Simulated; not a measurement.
Isolated molecules relaxed with PBE0-D4/def2-TZVP; ΔE leaves out vibrations. CCSD(T)/CBS adds triple-zeta CCSD(T) − MP2 to the extrapolated MP2 energy (def2 sets, frozen cores). DFT in def2-TZVPP. B3LYP here is the variant with VWN-RPA as its local correlation; programs differ in this. For Ge outer-core shells are correlated without core-valence functions, which leaves a few kJ/mol of doubt a bond. Scalar relativity is left out up to krypton. One conformer a species, not always the lowest.

`F[SiH2][CH2][GeH3]` + `BCC#CF` → `BC[SiH2]F` + `FC#C[CH2][GeH3]`  (redistribution)

```tsv
level	ΔE (kcal/mol)	difference from CCSD(T)/CBS
PBE-D4	-3.3	-1.2
r2SCAN-D4	-3.2	-1.1
PBE0-D4	-2.8	-0.7
B3LYP-D4	-2.8	-0.7
ωB97X-V	-2.2	-0.1
ωB97M-V	-2.4	-0.3
B2PLYP	-2.7	-0.6
PBE	-3.3	-1.2
r2SCAN	-3.2	-1.1
PBE0	-2.8	-0.7
B3LYP	-2.8	-0.7
HF/def2-TZVPP	-1.4	0.7
MP2/def2-TZVPP	-2.8	-0.7
SCS-MP2/def2-TZVPP	-2.5	-0.4
CCSD/def2-TZVPP	-2.2	-0.1
CCSD(T)/def2-TZVPP	-2.5	-0.4
HF/def2-QZVPP	-1.3	0.8
MP2/def2-QZVPP	-2.6	-0.5
SCS-MP2/def2-QZVPP	-2.2	-0.1
HF/CBS(def2)	-1.3	0.8
MP2/CBS(def2)	-2.4	-0.3
CCSD/CBS(def2)	-1.9	0.2
CCSD(T)/CBS	-2.1	0
```

Largest T1 diagnostic among the species: 0.012.

In def2-TZVPP, CCSD(T) changes the Hartree–Fock value by −1.1 kcal/mol (the triples alone add −0.2 kcal/mol) and MP2 changes it by −1.4 kcal/mol.

CCSD(T)/CBS has its own doubt, a few kJ/mol and more with outer-core shells, so smaller differences from it don't rank the levels.

Wall times of runs on species here (9 to 11 atoms): PBE-D4/def2-TZVPP single point (4 runs), 2.5 to 2.6 s each; r2SCAN-D4/def2-TZVPP single point (4 runs), 4 to 5.5 s each; MP2/def2-QZVPP single point (4 runs), 20 to 26 s each; PBE0-D4/def2-TZVP vibrational analysis (3 runs), 1.7 to 2.2 min each. They ran on 2 to 4 threads of Arm Neoverse V1 or Arm Neoverse V2 (where recorded). Some hosts were shared, and the program was a development build.
